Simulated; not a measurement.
Reactions of `OCBBr`.

Isolated molecules relaxed with PBE0-D4/def2-TZVP; ΔE leaves out vibrations. CBS: MP2 limit from def2 TZ/QZ plus the TZ coupled-cluster correction, frozen cores. This one scheme is used for every species. Functionals use def2-TZVPP. No spin–orbit coupling; open shells (•) take unrestricted orbitals. For Br, Se outer-core shells are correlated without core-valence functions, which leaves a few kJ/mol of doubt a bond. Scalar relativity is left out up to krypton. One conformer a species, not always the lowest. Close contacts that the SMILES don't draw, and that count in the energies: O···B 1.68 Å in `BCO`.

```json
{"reaction": "`OCBBr` → `OBCBr`", "HF/CBS(def2) (eV)": "-1.05", "ωB97M-V (eV)": "-1.00", "CCSD(T)/CBS(def2) (eV)": "-1.00"}
{"reaction": "`OCBBr` + SiH₄ → `OCB[SiH3]` + HBr", "HF/CBS(def2) (eV)": "1.20", "ωB97M-V (eV)": "1.21", "CCSD(T)/CBS(def2) (eV)": "1.22"}
{"reaction": "`OCBBr` + `C=[Se]` → `BCO` + `[Se]=CBr`", "HF/CBS(def2) (eV)": "1.80", "ωB97M-V (eV)": "1.39", "CCSD(T)/CBS(def2) (eV)": "1.44"}
{"reaction": "`OCBBr` + `C#CBN` → `C#CBCO` + `NBBr`", "HF/CBS(def2) (eV)": "-0.02", "ωB97M-V (eV)": "0.02", "CCSD(T)/CBS(def2) (eV)": "0.04"}
{"reaction": "`OCBBr` + `B[SiH](O)C=O` → `BBBr` + `O=C[SiH](O)CO`", "HF/CBS(def2) (eV)": "-0.01", "ωB97M-V (eV)": "-0.01", "CCSD(T)/CBS(def2) (eV)": "0.02"}
{"reaction": "`OCBBr` + silanol → `OCBO[SiH3]` + HBr", "HF/CBS(def2) (eV)": "-0.64", "ωB97M-V (eV)": "-0.46", "CCSD(T)/CBS(def2) (eV)": "-0.42"}
{"reaction": "`OCBBr` + `NCN` → `NCNCO` + `BBr`", "HF/CBS(def2) (eV)": "0.30", "ωB97M-V (eV)": "0.39", "CCSD(T)/CBS(def2) (eV)": "0.38"}
{"reaction": "`OCBBr` → `COBBr`", "HF/CBS(def2) (eV)": "-1.57", "ωB97M-V (eV)": "-1.41", "CCSD(T)/CBS(def2) (eV)": "-1.41"}
{"reaction": "`OCBBr` → `[BH]Br`• + `[CH2]O`•", "HF/CBS(def2) (eV)": "3.20", "ωB97M-V (eV)": "4.49", "CCSD(T)/CBS(def2) (eV)": "4.43"}
```

Largest T1 diagnostic: 0.016, for `[CH2]O`•.

Wall-clock times of runs on species here (2 to 13 atoms): PBE0-D4/def2-TZVPP single point (22 runs), 0.45 to 9.5 s each; B97M-V/def2-TZVPP single point (18 runs), 1.4 to 13 s each; wB97M-V/def2-TZVPP single point (22 runs), 1.5 to 27 s each; PBE0-D4/def2-TZVP relaxation (22 runs), 2 s to 3.4 min each; CCSD(T)/def2-TZVPP single point (22 runs), 0.89 s to 8.7 min each; PBE0-D4/def2-TZVP vibrational analysis (18 runs), 3.5 s to 3.1 min each. They ran on 2 to 4 threads of various AMD EPYC, Arm Neoverse and Intel Xeon processors (where recorded). Some hosts were shared, so the times are rough. The program was a development build.
